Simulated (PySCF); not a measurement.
C$_{2}$H$_{3}$O$_{3}$, charge -1, singlet, geometry from GFN2-xTB (a state made from the parent by changing its charge). Base run: PBE0/3-21G (PySCF).

The PySCF input:
```python
from pyscf import gto, scf, dft

mol = gto.Mole()
mol.atom = '''
    C    -1.76589659   -0.11200047   -0.02743657
    O    -0.53735807   -0.74233537   -0.16976307
    C     0.66761693    0.10054869    0.02363803
    O     1.68793855   -0.54610880   -0.12263381
    O     0.45977678    1.27447752    0.29095665
    H    -1.60536946    0.94715191    0.21412266
    H    -2.34484808   -0.58188131    0.78119396
    H    -2.34296257   -0.18482680   -0.96100357
'''
mol.basis = '3-21g'
mol.charge = -1
mol.verbose = 4
mol.build()

mf = dft.RKS(mol)
mf.xc = 'pbe0'
mf.kernel()
```

The base run was repeated with changes; each row names its change, and settings that it needs were set with it.

```
change                      E (Eh)  HOMO (eV)  HOMO-LUMO gap (eV)
----------------------  ----------  ---------  ------------------
base                    -301.70835      -0.21                9.02
functional = m06l       -302.02593       1.27                6.89
functional = hse06      -301.73640       0.21                8.20
functional = revpbe     -301.93802       1.70                6.22
functional = b97-1      -301.94470       0.17                8.51
functional = wb97x      -301.95493      -2.61               13.74
functional = mn15       -301.36261      -0.96               10.52
functional = tpssh      -302.03891       0.75                7.70
functional = bhandhlyp         [?]        [?]                 [?]
functional = scan       -301.92268       1.18                7.06
functional = pw91,pw91  -301.93522       1.61                6.20
functional = tpss       -302.07347       1.48                6.62
functional = mn12l      -301.61407       0.77                7.44
```

Problem. Complete the blanks.

Solution. 
- functional = bhandhlyp, E (Eh): -301.86888
- functional = bhandhlyp, HOMO (eV): -1.90
- functional = bhandhlyp, HOMO-LUMO gap (eV): 11.63

Absolute energies of different levels of theory aren't comparable as measures of quality.
